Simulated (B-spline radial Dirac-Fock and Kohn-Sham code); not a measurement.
Atomic SCF run for Am

ΔSCF core binding energies without Breit or QED terms, calculated with a radial atomic solver. Keys: rel is the Hamiltonian (dirac, or spin-free x2c and nr, where L3 and M5 stand for the whole 2p and 3d shells), method is hf or an exchange,correlation pair (spin-unpolarised, also for the hole states), nuc the nuclear model, radius_factor scales its radius, rmax is the box in bohr, h the logarithmic mesh step, order the B-spline order, points the quadrature points per cell, c_factor scales the speed of light, and damp, ndamp, maxit and tol steer the iteration. The run stops when the commutator error falls below 10·tol·max(1, Z/10), or the numerical noise floor, and the energy has settled to about 1e-8 Ha; the virial ratio is −V/T.

Input (task.json):

```json
{"items": [{"Z": 95, "q": 0, "cfg": [[1, 0, 2], [2, 0, 2], [2, 1, 6], [3, 0, 2], [3, 1, 6], [3, 2, 10], [4, 0, 2], [4, 1, 6], [4, 2, 10], [4, 3, 14], [5, 0, 2], [5, 1, 6], [5, 2, 10], [5, 3, 7], [6, 0, 2], [6, 1, 6], [7, 0, 2]], "A": 243, "rrms": 5.9048, "do": "settings", "holes": ["K", "L3", "M5"],
  "settings": [{"rel": "dirac", "method": "hf", "nuc": "fermi", "radius_factor": 1.0, "rmax": 45.0, "h": 0.3, "order": 8, "points": 10, "c_factor": 0.1535, "maxit": 82, "damp": 0.5, "ndamp": 3, "tol": 1e-08}]}]}
```

Command: `python xray2_run.py task.json out`

Ground-state iterations:

```
iter   energy (Ha)        error
   1   -20557.52000085  5.32e+01
   2   -38977.24574715  1.13e+01
   3   -37876.95000301  3.73e+00
   4   -37899.61461113  1.49e+00
   5   -37897.25831396  4.41e-01
   6   -37103.88110701  3.39e+01
   7   -37901.06865307  2.84e-01
   8   -37902.24291732  5.66e-01
   9   -37902.07310395  4.98e-01
  10   -37899.97117611  1.83e+00
  11   -37902.55835771  5.95e-01
  12   -37902.65542669  5.30e-01
  13   -37902.75258981  5.52e-01
  14   -35471.98798360  5.78e+01
  15   -37902.37133265  7.43e-01
  23   -36201.71395692  5.98e+02
  31   -37898.99177112  2.27e+00
  39   -37902.69086790  5.87e-01
  47   -35483.59115675  5.77e+01
  55   -37902.21924737  1.07e+00
  63   -37902.73647417  5.55e-01
  71   -37902.45107666  7.14e-01
  79   -37898.25686848  2.43e+00
  82   -37902.06789317  9.63e-01
```

The ground state had not converged after 82 iterations, with total energy -37902.06789 Ha, virial ratio 1.16789 and highest orbital energy -2.26 eV. ΔSCF binding energies: K (1s) 8898.1 eV, L3 (2p3/2) 14701.9 eV, M5 (3d5/2) 10471.8 eV (not all states converged, so these are not final).

Problem. One setting is unsound. Which, and why?

Solution. c_factor makes c so small that Zα exceeds 1, so any numbers that come out have no meaning. With the default settings (Dirac Hartree-Fock): The ground state converged in 12 iterations, with total energy -30481.68451 Ha, virial ratio 1.80389 and highest orbital energy -5.20 eV. ΔSCF binding energies: K (1s) 125797.4 eV, L3 (2p3/2) 18577.8 eV, M5 (3d5/2) 3903.9 eV.
